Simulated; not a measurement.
Input (CCSD(T)/aug-cc-pVDZ):

Input:
```yaml
crystal:
  periodic: [false, false, false]
  atoms:
    - {symbol: As, position_ang: [0.00000000, -0.00000000, -0.00000000]}
    - {symbol: H, position_ang: [-0.86089794, -1.11813083, -0.48230707]}
    - {symbol: H, position_ang: [-0.54108335, 1.29598678, -0.50162634]}
    - {symbol: H, position_ang: [1.38969123, -0.18816144, -0.50728243]}
    - {symbol: H, position_ang: [0.01229005, 0.01030549, 1.49121583]}
basis:
  gaussian:
    orbitals: aug-cc-pVDZ
total_charge: 1
magnetization: {spin_polarized: false}
correlation: {method: ccsd_t, electrons: outside_noble_gas}
output: {forces: true}
```

Output:

```
Functional definition: HF
integrals: 0.05 GiB planned
758 factors; integrals over basis functions are off by at most 7.4e-4 eV
mean field: 0.19 GiB planned
mean field evaluation 1: about -60849.5132 eV, gradient 1.2e1 eV
mean field evaluation 2: about -60849.5199 eV, gradient 1.2e1 eV
mean field evaluation 4: about -60850.2365 eV, gradient 1.1e0 eV
mean field evaluation 8: about -60850.2438 eV, gradient 1.1e-4 eV
mean field evaluation 16: about -60850.2438 eV, gradient 1.9e-2 eV
mean field -60850.24381499 eV, -2236.2052144243 hartree, gradient 4.5e-7 eV, S^2 0.000000; 0 other end points of the search recorded, 0 dependent functions left out
14 core orbitals not correlated
reference -60850.24381499 eV, -2236.2052144243 hartree; 4, 4 occupied and 54, 54 virtual orbitals, 758 factors
densities: 0.18 GiB planned
second order -3.36282592 eV of doubles, -0.00000000 eV of singles
coupled cluster: 0.14 GiB planned
cycle   1  -3.95159392 eV  change   -5.9e-1 eV  update   5.3e-2
cycle   2  -4.16080432 eV  change   -2.1e-1 eV  update   1.8e-2
cycle   3  -4.16644829 eV  change   -5.6e-3 eV  update   3.6e-3
cycle   4  -4.16595643 eV  change    4.9e-4 eV  update   9.5e-4
cycle   5  -4.16578550 eV  change    1.7e-4 eV  update   2.7e-4
cycle   6  -4.16574696 eV  change    3.9e-5 eV  update   5.8e-5
cycle   7  -4.16575163 eV  change   -4.7e-6 eV  update   1.3e-5
cycle   8  -4.16575316 eV  change   -1.5e-6 eV  update   3.3e-6
perturbative correction -0.08662527 eV, -0.0031834199 hartree
the calculation of the forces begins
Total energy: -60854.49619342 eV, -2236.3614864491 hartree
Atom 0 at     0.000000    -0.000000    -0.000000 Å, force     0.000000    -0.000000     0.000000 eV/Å
Atom 1 at    -0.860898    -1.118131    -0.482307 Å, force    -0.067861    -0.088138    -0.038018 eV/Å
Atom 2 at    -0.541083     1.295987    -0.501626 Å, force    -0.042651     0.102158    -0.039541 eV/Å
Atom 3 at     1.389691    -0.188161    -0.507282 Å, force     0.109543    -0.014832    -0.039987 eV/Å
Atom 4 at     0.012290     0.010305     1.491216 Å, force     0.000969     0.000812     0.117546 eV/Å
Dipole moment:    -0.000000     0.000000    -0.000000 e Å
```
